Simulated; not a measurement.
The numbers below are computed, except where a source is named.
All-electron atom: the mercury ion Hg+ in [Xe] 4f14 5d10 6s1 (the NIST ground configuration).

Code: a radial shooting solver on a logarithmic mesh with Libxc functionals. Model: scalar-relativistic Kohn-Sham, LDA (Slater exchange, Perdew-Wang correlation), spin-polarised, spherical densities, finite nucleus; open shells are filled with parallel spins first (spin-orbit coupling, left out, can overturn this in heavy ions); Fermi nuclear charge, rms radius 5.4648 fm.

Energy parts (Ry):
| part | energy |
|---|---|
| total | -39213.7162 |
| kinetic | 43980.5097 |
| electron-nucleus | -97631.0411 |
| Hartree | 15155.4552 |
| exchange-correlation | -718.6400 |

Orbitals (lengths in bohr, moments of r in powers of bohr):
| orbital | occ. | eigenvalue (Ry) | <r^2> | <r^4> | <1/r> |
|---|---|---|---|---|---|
| 1s up | 1 | -6106.172 | 0.0003814 | 4.004e-07 | 97.45 |
| 1s down | 1 | -6106.170 | 0.0003814 | 4.004e-07 | 97.45 |
| 2s up | 1 | -1082.955 | 0.005804 | 0.00005837 | 22.87 |
| 2s down | 1 | -1082.954 | 0.005804 | 0.00005837 | 22.87 |
| 2p up | 3 | -934.7000 | 0.004900 | 0.00004764 | 20.28 |
| 2p down | 3 | -934.6994 | 0.004900 | 0.00004764 | 20.28 |
| 3s up | 1 | -257.4783 | 0.03741 | 0.002107 | 8.476 |
| 3s down | 1 | -257.4775 | 0.03741 | 0.002107 | 8.476 |
| 3p up | 3 | -214.6222 | 0.03852 | 0.002323 | 7.717 |
| 3p down | 3 | -214.6214 | 0.03852 | 0.002323 | 7.717 |
| 3d up | 5 | -169.3491 | 0.03189 | 0.001783 | 7.258 |
| 3d down | 5 | -169.3485 | 0.03189 | 0.001783 | 7.258 |
| 4s up | 1 | -57.07825 | 0.1802 | 0.04685 | 3.642 |
| 4s down | 1 | -57.07700 | 0.1802 | 0.04685 | 3.642 |
| 4p up | 3 | -43.01607 | 0.2060 | 0.06274 | 3.284 |
| 4p down | 3 | -43.01464 | 0.2060 | 0.06273 | 3.284 |
| 4d up | 5 | -26.29756 | 0.2331 | 0.08596 | 2.947 |
| 4d down | 5 | -26.29594 | 0.2330 | 0.08596 | 2.947 |
| 5s up | 1 | -9.37841 | 0.9107 | 1.204 | 1.509 |
| 5s down | 1 | -9.37550 | 0.9101 | 1.202 | 1.509 |
| 4f up | 7 | -7.74937 | 0.2811 | 0.1597 | 2.534 |
| 4f down | 7 | -7.74759 | 0.2811 | 0.1596 | 2.534 |
| 5p up | 3 | -5.58139 | 1.222 | 2.262 | 1.282 |
| 5p down | 3 | -5.57614 | 1.219 | 2.246 | 1.283 |
| 5d up | 5 | -1.41299 | 2.584 | 12.39 | 0.8932 |
| 5d down | 5 | -1.39181 | 2.539 | 11.93 | 0.8998 |
| 6s up | 1 | -1.13245 | 7.011 | 75.68 | 0.5079 |
| 6s down | 0 | -1.08106 | 7.058 | 77.56 | 0.5083 |
| 6p up | 0 | -0.58366 | 12.70 | 257.4 | 0.3730 |
| 6p down | 0 | -0.53855 | 13.38 | 291.1 | 0.3653 |
| 7s up | 0 | -0.25494 | 48.23 | 3484 | 0.1943 |
| 7s down | 0 | -0.24648 | 50.65 | 3839 | 0.1889 |
| 6d up | 0 | -0.16115 | 54.76 | 5223 | 0.1839 |
| 6d down | 0 | -0.15170 | 61.76 | 6599 | 0.1710 |
| 5f up | 0 | -0.06538 | 301.1 | 140200 | 0.07131 |
| 5f down | 0 | -0.06500 | 308.5 | 146100 | 0.06992 |

The highest occupied level is 6s up at -15.408 eV. Spin moment in Bohr magnetons: 1. The spin density at the nucleus is 187.0 e/bohr^3 (1s 0.6, 2s 0.2, 3s 0.0, 4s -0.1, 5s -0.4, 6s 186.7). Summed over all electrons, <r^2> = 50.30 bohr^2, which gives a Langevin (diamagnetic) susceptibility term of -39.8 x 10^-6 cm^3/mol. The density falls to 0.001 e/bohr^3 at r = 3.88 bohr. The electron density at the nucleus is 2.49e+06 e/bohr^3 (large components only).

Cost: the calculation behind this needed 9 s of wall time on one thread (processor not recorded).
